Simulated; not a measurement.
Program: an electronic-structure code.

Input file:

```yaml
crystal:
  periodic: [false, false, false]
  atoms:
    - { symbol: B, position_ang: [-1.645239, -0.992316, 1.007511] }
    - { symbol: C, position_ang: [-0.651722, 0.103347, 0.628961] }
    - { symbol: C, position_ang: [0.850518, -0.098666, 0.938177] }
    - { symbol: C, position_ang: [0.388749, -0.212136, -0.484316] }
    - { symbol: C, position_ang: [0.72645, 0.873277, -1.505693] }
    - { symbol: H, position_ang: [-2.754792, -0.739753, 1.292932] }
    - { symbol: H, position_ang: [-1.297432, -2.113115, 1.004406] }
    - { symbol: H, position_ang: [-0.964198, 1.151441, 0.644915] }
    - { symbol: H, position_ang: [1.145069, -1.007926, 1.46764] }
    - { symbol: H, position_ang: [1.405975, 0.797486, 1.227198] }
    - { symbol: H, position_ang: [0.342638, -1.225724, -0.898051] }
    - { symbol: H, position_ang: [1.706347, 0.674875, -1.962438] }
    - { symbol: H, position_ang: [-0.025384, 0.900456, -2.306375] }
    - { symbol: H, position_ang: [0.760321, 1.859652, -1.026067] }
basis:
  gaussian: { orbitals: STO-3G }
hamiltonian:
  xc: pbe0
neb:
  order_check: false
  images: 5
  f_tol: 0.05
  max_iterations: 8
  initial_path: idpp
  final_atoms:
    - { symbol: B, position_ang: [-1.6275337, -1.0907535, 0.93282672] }
    - { symbol: C, position_ang: [-0.71136543, 0.07385948, 0.56474687] }
    - { symbol: C, position_ang: [0.77027417, 0.03883288, 1.00851589] }
    - { symbol: C, position_ang: [0.44790844, -0.19971438, -0.43663947] }
    - { symbol: C, position_ang: [0.77124527, 0.85366962, -1.49548912] }
    - { symbol: H, position_ang: [-2.77578123, -0.93153459, 1.11333934] }
    - { symbol: H, position_ang: [-1.17882246, -2.17082496, 1.02925514] }
    - { symbol: H, position_ang: [-1.12056851, 1.0854029, 0.48805288] }
    - { symbol: H, position_ang: [1.10108627, -0.80556824, 1.61796773] }
    - { symbol: H, position_ang: [1.21190225, 1.00031658, 1.28362966] }
    - { symbol: H, position_ang: [0.53298356, -1.23498339, -0.7856652] }
    - { symbol: H, position_ang: [0.09660146, 0.75804269, -2.35732349] }
    - { symbol: H, position_ang: [0.66610178, 1.86440655, -1.08130977] }
    - { symbol: H, position_ang: [1.80326815, 0.72974637, -1.85310718] }
  optimiser: cg
```

Run as:

```bash
$ dft run input.yaml --threads 1 --pin off --max-ram 2048MiB --backend cpu --events-out ev --progress --plain --runs-dir out
```

Problem. What happens when this is run?

Solution. The input was rejected before any iteration.

```
Error: YAML parse error: error: line 43 column 14: unknown variant `cg`, expected one of quadratic_models, fire, lbfgs
  --> <input>:43:14
   |
41 |     - { symbol: H, position_ang: [0.66610178, 1.86440655, -1.08130977] }
42 |     - { symbol: H, position_ang: [1.80326815, 0.72974637, -1.85310718] }
43 |   optimiser: cg
   |              ^ unknown variant `cg`, expected one of quadratic_models, fire, lbfgs
```

The PBE0/STO-3G path search behind this (14 atoms in its input) lasted 0.05 s of wall time on one thread of Intel Xeon at 2.5 GHz (Skylake/Cascade Lake). The host was shared with other jobs. The program was a development build.
